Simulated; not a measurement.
The numbers below are computed, except where a source is named.
Ionisation of neutral bohrium, [Rn] 5f14 6d5 7s2, to [Rn] 5f14 6d4 7s2 as the strength of local exchange is varied. Code: a radial shooting solver on a logarithmic mesh with Libxc functionals. Model: Dirac Kohn-Sham, Slater X-alpha exchange (alpha = 2/3 is LDA exchange), no correlation, spin-unpolarised, spherical densities, finite nucleus; open shells fill j = l - 1/2 first; Fermi nuclear charge, rms radius 5.97 fm (estimated from 0.836 A^(1/3) + 0.57 fm).

| alpha | E(Bh) (hartree) | exchange (hartree) | IE (eV) | -e of the level emptied (eV) | <r> of it (bohr) |
|---|---|---|---|---|---|
| 0.579 | -41681.0701 | -527.5992 | 5.640 | 1.836 (6d5/2) | 2.496 |
| 0.588 | -41689.2719 | -535.9118 | 5.727 | 1.906 (6d5/2) | 2.486 |
| 0.601 | -41701.1221 | -547.9249 | 5.854 | 2.008 (6d5/2) | 2.470 |
| 0.667 | -41761.3395 | -609.0240 | 6.517 | 2.550 (6d5/2) | 2.400 |
| 0.909 | -41982.9210 | -834.6179 | 9.201 | 4.832 (6d5/2) | 2.200 |

NIST Atomic Spectra Database: 7.7 +/- 0.5 eV (semi-empirical). The Delta-SCF value meets it near alpha = 0.77. Spin polarisation and multiplet splitting are left out, so open shells lie too high by an amount that depends on their filling.

Beside tabulated values, note that spin-unpolarised runs miss the spin-polarisation part of the exchange energy of open shells.

Cost: 10 timed runs behind this needed 0.16 to 0.25 s of wall time each (median 0.22 s), on one thread (processor not recorded).
